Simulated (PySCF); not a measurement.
Isomers of C7H10Se. Method used: PBE0-D3(BJ)/def2-SVP geometry optimisation, gas phase in PySCF 2.14.0. One conformer each; no zero-point energy, no entropy. No frequencies were run at this level. Point groups hold within 0.08 Å.

Problem. Order them by energy at this level, lowest first, and give relative energies in kcal/mol.
A. `[CH3:1][C@@:2]12[CH:3]=[CH:4][Se:5][CH2:6][C@@H:7]1[CH2:8]2` with C1–C2–C3–C4 164°, C3–C4–Se5–C6 -25°, C4–Se5–C6–C7 43°, Se5–C6–C7–C8 35°
B. `[CH:1]1=[CH:2][Se:3][C@H:4]([CH:5]2[CH2:6][CH2:7]2)[CH2:8]1` with Se3–C4–C5–C6 85°, C1–C2–Se3–C4 13°, C2–Se3–C4–C5 98°, C4–C5–C6–C7 109°, Se3–C4–C8–C1 31°

Solution. A (0.0), B (5.2).

As drawn, the lower has a quaternary carbon, which the higher lacks.

```json
{"SMILES": "C[C@@]12C=C[Se]C[C@@H]1C2", "E (Eh)": "-2673.19564", "E rel (kcal/mol)": "0.0", "dipole (D)": "1.62", "point group": "C1", "A, B, C (MHz)": "3169, 1018, 871.3"}
{"SMILES": "C1=C[Se][C@H](C2CC2)C1", "E (Eh)": "-2673.18731", "E rel (kcal/mol)": "5.2", "dipole (D)": "1.52", "point group": "C1", "A, B, C (MHz)": "2381, 1123, 848.5"}
```

Timing: of two timed runs behind this (PBE0-D3(BJ)/def2-SVP geometry optimisation; inputs of 18 atoms), the shorter took 53 s of wall time and the longer 1.7 min, on one thread of Arm Neoverse V2 (where recorded). Some hosts were shared with other jobs.
